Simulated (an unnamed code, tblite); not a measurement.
Cost and result up the ladder for InH2(iPr) (C₃H₉In) (13 atoms). Charge 0, multiplicity 1. Geometry: PBE0-D4/def2-SVP.

Cartesian coordinates in Å:
```
In -0.2296 2.0060 -0.0865
H 0.7588 3.3379 -0.6160
H -1.7922 2.3380 0.6155
C 0.4012 -0.0923 -0.2402
C -0.6373 -0.9156 -0.9932
C 0.6710 -0.6612 1.1490
H 1.3435 -0.0924 -0.8132
H -0.7933 -0.5625 -2.0259
H -1.6191 -0.9018 -0.4899
H -0.3308 -1.9769 -1.0611
H 0.9841 -1.7211 1.0899
H 1.4716 -0.1226 1.6826
H -0.2278 -0.6356 1.7889
```

The unnamed code on 4 threads of Arm Neoverse V2 on a shared host; xTB runs through tblite. Times are rough, summed over both states, and most runs start from the orbitals of an earlier one. PBE0-D4/def2-TZVP serves as the yardstick here, not as an exact answer. The other state is a doublet.

In the def2 sets In takes a core potential; there is no spin–orbit coupling. The xTB rows come from tblite.

Raw xTB energies of ions are shifted by several eV.

```csv
level,functions,wall time,vertical IE (eV),difference from PBE0-D4/def2-TZVP (eV)
GFN2-xTB,30,–,12.81,4.20
GFN1-xTB,39,–,12.99,4.38
PBE-D4/def2-TZVP,197,4.6 s,8.48,-0.13
PBE0-D4/def2-TZVP (with forces),197,8.7 s,8.61,0.00
r2SCAN-D4/def2-TZVP,197,10 s,8.46,-0.15
```
